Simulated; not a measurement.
A nudged elastic band was laid between two geometries of CH4BCl3O (10 atoms, charge 0, multiplicity 1).

Method: RKS B3LYP/def2-SVP.

```json
{
  "movable images": "7",
  "climbing image": "yes",
  "spring": "5.0 eV/Å²",
  "optimiser": "quadratic models (default)",
  "start path": "through a guess of the saddle point",
  "force threshold": "0.03 eV/Å",
  "iteration limit": "60",
  "end points": "relaxed"
}
```

First end point:

```xyz
10
Properties=species:S:1:pos:R:3
B -0.069 -0.134 0.237
Cl 0.449 0.693 1.787
Cl 1.072 0.034 -1.166
Cl -1.830 0.148 -0.190
O 0.041 -1.702 0.677
C -0.456 -2.771 -0.166
H -0.136 -3.722 0.277
H -1.548 -2.703 -0.257
H 0.019 -2.624 -1.142
H -0.245 -1.770 1.605
```

Last end point:

```xyz
10
Properties=species:S:1:pos:R:3
B -0.114 -0.397 -0.946
Cl 0.534 -1.180 3.273
Cl 0.602 1.196 -0.716
Cl -0.740 -0.872 -2.531
O -0.166 -1.223 0.112
C -0.706 -2.547 0.106
H -0.096 -3.207 -0.530
H -0.681 -2.904 1.144
H -1.742 -2.543 -0.267
H 0.406 -0.875 2.016
```

Q: What changes between the two ends?

A: Bonds broken: B1–Cl2, O5–H10. Bonds formed: Cl2–H10. CH4BCl3O becomes CH3BCl2O + ClH.

Q: Give the energies along the band, and the barrier.

A: The forces met the threshold. The highest image is number 3 of 0 to 8, 73.6 kJ/mol above the first end and 109.2 kJ/mol above the last; the last end lies 35.6 kJ/mol below the first. A vibrational analysis at the climbing image gives one clearly imaginary mode, 1009i cm⁻¹: a first-order saddle point. The orbitals stay closed-shell, which can raise the energy where a bond breaks towards radicals; this wasn't checked here.

| image | path coordinate (Å) | energy (kJ/mol) | B1–Cl2 (Å) | O5–H10 (Å) | Cl2–H10 (Å) |
| --- | --- | --- | --- | --- | --- |
| 0 | 0.00 | 0.0 | 1.83 | 0.97 | 2.57 |
| 1 | 0.74 | 2.7 | 1.84 | 0.97 | 2.41 |
| 2 | 1.48 | 8.7 | 1.87 | 0.98 | 2.24 |
| 3 | 2.21 | 73.6 | 2.32 | 1.22 | 1.56 |
| 4 | 3.16 | -19.9 | 3.19 | 1.96 | 1.30 |
| 5 | 4.10 | -30.9 | 3.66 | 2.13 | 1.30 |
| 6 | 5.05 | -33.1 | 3.96 | 2.08 | 1.30 |
| 7 | 6.00 | -34.7 | 4.22 | 2.03 | 1.30 |
| 8 | 6.94 | -35.6 | 4.34 | 2.02 | 1.30 |

Q: What is the geometry of the highest image?

A: 
```xyz
10
Properties=species:S:1:pos:R:3:forces:R:3
B -0.003 -0.284 -0.092 0.00 0.00 0.00
Cl 0.089 0.003 2.207 0.00 0.00 0.00
Cl 1.381 0.581 -0.774 0.00 0.00 0.00
Cl -1.643 0.114 -0.647 0.00 0.00 0.00
O 0.256 -1.692 0.263 0.00 0.00 0.00
C -0.613 -2.778 -0.109 0.00 0.00 0.00
H -0.157 -3.698 0.277 0.00 0.00 0.00
H -1.618 -2.638 0.314 0.00 0.00 0.00
H -0.675 -2.826 -1.204 0.00 0.00 0.00
H 0.282 -1.333 1.425 0.00 0.00 0.00
```

Q: What are the harmonic wavenumbers there?

A: 1009i, 54, 131, 147, 176, 209, 263, 346, 440, 502, 635, 912, 984, 995, 1112, 1178, 1201, 1464, 1469, 1472, 1625, 3058, 3162, 3176 cm⁻¹.

The band took 35 iterations and of the order of 50 core-minutes.

Time of the run: 13 min on 4 threads of Intel(R) Xeon(R) Platinum 8259CL CPU @ 2.50GHz (Skylake/Cascade Lake), with other jobs on the host, peak memory 0.33 GiB.
